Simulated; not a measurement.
Results of a calculation; reference values are marked as such.
Yb4+, 66 electrons, occupied as [Xe] 4f12.

Level of theory: Dirac Kohn-Sham, PBEsol, spin-unpolarised, spherical densities, finite nucleus; open shells fill j = l - 1/2 first; Fermi nuclear charge, rms radius 5.3108 fm (a radial shooting solver on a logarithmic mesh with Libxc functionals).

Energy parts (hartree):
| part | energy |
|---|---|
| total | -14066.5867 |
| kinetic | 15622.3578 |
| electron-nucleus | -34800.3965 |
| Hartree | 5399.7088 |
| exchange-correlation | -288.2567 |

Orbitals (lengths in bohr, moments of r in powers of bohr; <r^-3> diverges for s and p1/2):
| orbital | occ. | eigenvalue (hartree) | <r^-3> | <1/r> |
|---|---|---|---|---|
| 1s1/2 | 2 | -2248.371 | - | 80.59 |
| 2s1/2 | 2 | -382.4444 | - | 19.46 |
| 2p1/2 | 2 | -364.9575 | - | 19.43 |
| 2p3/2 | 4 | -326.5082 | 13460 | 16.69 |
| 3s1/2 | 2 | -87.83409 | - | 7.130 |
| 3p1/2 | 2 | -80.10178 | - | 7.048 |
| 3p3/2 | 4 | -71.94384 | 2972 | 6.342 |
| 3d3/2 | 4 | -58.75098 | 509.0 | 6.231 |
| 3d5/2 | 6 | -56.96846 | 441.0 | 6.061 |
| 4s1/2 | 2 | -18.93714 | - | 2.991 |
| 4p1/2 | 2 | -15.80467 | - | 2.883 |
| 4p3/2 | 4 | -13.94409 | 678.2 | 2.637 |
| 4d3/2 | 4 | -8.78140 | 100.4 | 2.420 |
| 4d5/2 | 6 | -8.44057 | 85.34 | 2.360 |
| 5s1/2 | 2 | -3.79970 | - | 1.152 |
| 5p1/2 | 2 | -2.89598 | - | 1.034 |
| 5p3/2 | 4 | -2.62791 | 96.83 | 0.9536 |
| 4f5/2 | 6 | -2.12730 | 14.06 | 1.857 |
| 4f7/2 | 6 | -2.07304 | 13.45 | 1.831 |
| 5d3/2 | 0 | -1.42872 | 8.442 | 0.7042 |
| 5d5/2 | 0 | -1.40055 | 7.160 | 0.6893 |
| 6s1/2 | 0 | -1.25352 | - | 0.4875 |

The highest occupied level is 4f7/2 at -56.410 eV. The density falls to 0.001 e/bohr^3 at r = 2.93 bohr.

Cost: the run behind this took 0.2 s (wall time) on one thread (processor not recorded).
